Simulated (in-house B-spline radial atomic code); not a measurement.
RPA and G0W0 for Am²⁺, [Rn] 5f7, highest spin, as one setting changes: the highest l of the empty states. Start: Hartree-Fock. A dash marks a level of low quasi-particle weight. Computed with a B-spline radial code for spherical atoms: all electrons, scalar-relativistic (spin-free one-electron X2C), finite nucleus, each spin shell either full or empty, empty states to the listed l with an (l + 1/2)⁻⁴ tail; G0W0 by contour deformation at full frequency.

Without the two-electron picture change, the correlation of inner shells comes somewhat too large for so heavy an element.

```
highest l of the empty states  RPA summed (Eh)  RPA extrapolated (Eh)  G0W0 level (eV)
                            5           -6.914                -8.2478    5f up -23.710
                            6                ?                      ?                ?
                            7                ?                      ?                ?
                            8          -7.8422                -8.2142    5f up -23.834
                            9          -7.9353                 -8.187    5f up -23.818
                           10          -7.9932                -8.1687    5f up -23.811
                           11          -8.0304                -8.1554    5f up -23.802
```

Problem. What belongs in the row for 6?

Solution. RPA summed (Eh): -7.4137; RPA extrapolated (Eh): -8.272; G0W0 level (eV): 5f up -23.858.

Problem. What belongs in the row for 7?

Solution. RPA summed (Eh): -7.6853; RPA extrapolated (Eh): -8.2405; G0W0 level (eV): 5f up -23.818.

Timing: 7 timed runs behind this took 6.4 to 12 s of wall time each (median 9.6 s), on one thread (processor not recorded).
